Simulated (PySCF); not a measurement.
## Pb(NC)2 at several levels of theory

Computed with PySCF 2.14.0 (density fitting, no spin-orbit coupling) at the geometry relaxed with PBE0:

```xyz
5
Pb(NC)2 (singlet)
Pb    0.0000    0.0000   -0.7200
N     1.6208    0.0000    0.7688
C     2.6337    0.0000    1.3807
N    -1.6208    0.0000    0.7688
C    -2.6337    0.0000    1.3807
```

```tsv
level	basis	state	HOMO (eV)	gap (eV)	charge on Pb1 (e)	dipole about the centre of mass (D)	largest force component (eV/Å)
PBE0	Pb def2-SVP with ECP60, N def2-SVP, C def2-SVP	singlet	-8.13	4.19	0.99	6.96	0.00
BP86	the same	singlet	-6.78	2.03	0.86	6.65	1.25
PBE0	Pb def2-TZVP with ECP60, N def2-TZVP, C def2-TZVP	singlet	-8.33	4.35	0.99	6.98	0.73
```

Charges are Mulliken's, which hang on the basis. The relaxation used the grid (50, 194), these runs (75, 302) or, all-electron (x2c bases, spin-free X2C Hamiltonian), (99, 590).

Question: What does PBE with Pb def2-SVP with ECP60, N def2-SVP, C def2-SVP give here?

Answer: state singlet, HOMO (eV) -6.64, gap (eV) 2.01, charge on Pb1 (e) 0.86, dipole about the centre of mass (D) 6.65, largest force component (eV/Å) 1.18. Time: 2.2 s on 2 threads of Arm Neoverse V2, on a shared host, from an already converged density.

In the first row's basis the gap widens with exact exchange: 2.0 eV for PBE, BP86 (none); 4.2 eV for PBE0 (a fixed share).
